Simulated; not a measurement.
Np61+, 32 electrons, occupied as [Ar] 3d10 4s2 4p2.

All-electron calculation, scalar-relativistic Kohn-Sham, SCAN, spin-polarised, spherical densities, finite nucleus; open shells are filled with parallel spins first (spin-orbit coupling, left out, can overturn this in heavy ions); meta-GGA in the generalised Kohn-Sham scheme; Fermi nuclear charge, rms radius 5.7436 fm. Program: a radial shooting solver on a logarithmic mesh with Libxc functionals.

Energy parts (Ry):
part                        energy
total                  -51214.7559
kinetic                 61462.7394
electron-nucleus      -120301.5577
Hartree                  8295.5905
exchange-correlation     -671.5280

Orbitals (lengths in bohr, moments of r in powers of bohr; <r^-3> diverges for s and p1/2):
\begin{tabular}{lrrr}
orbital & occ. & eigenvalue (Ry) & <r^-3> \\ \hline
1s up & 1 & -9031.220 & - \\
1s down & 1 & -9030.985 & - \\
2s up & 1 & -1916.868 & - \\
2s down & 1 & -1916.724 & - \\
2p up & 3 & -1633.903 & 49980 \\
2p down & 3 & -1633.680 & 49970 \\
3s up & 1 & -675.1187 & - \\
3s down & 1 & -674.9325 & - \\
3p up & 3 & -595.4556 & 12740 \\
3p down & 3 & -595.2201 & 12740 \\
3d up & 5 & -530.1556 & 1409 \\
3d down & 5 & -529.8733 & 1409 \\
4s up & 1 & -330.7860 & - \\
4s down & 1 & -329.2311 & - \\
4p up & 2 & -300.7836 & 4513 \\
\end{tabular}

The highest occupied level is 4p up at -4092.4 eV. The density falls to 0.001 e/bohr^3 at r = 0.74 bohr. Spin moment in Bohr magnetons: 2. The electron density at the nucleus is 7.475e+06 e/bohr^3 (large components only). Summed over all electrons, <r^2> = 0.8059 bohr^2, which gives a Langevin (diamagnetic) susceptibility term of -0.638 x 10^-6 cm^3/mol. The spin density at the nucleus is -7.7 e/bohr^3 (1s -70.9, 2s 44.4, 3s 136.0, 4s -117.2).

Empty levels of this run are not shown, since the potential may be unsettled where no density lies.

The run behind this needed 0.38 s of wall time on one thread (processor not recorded).
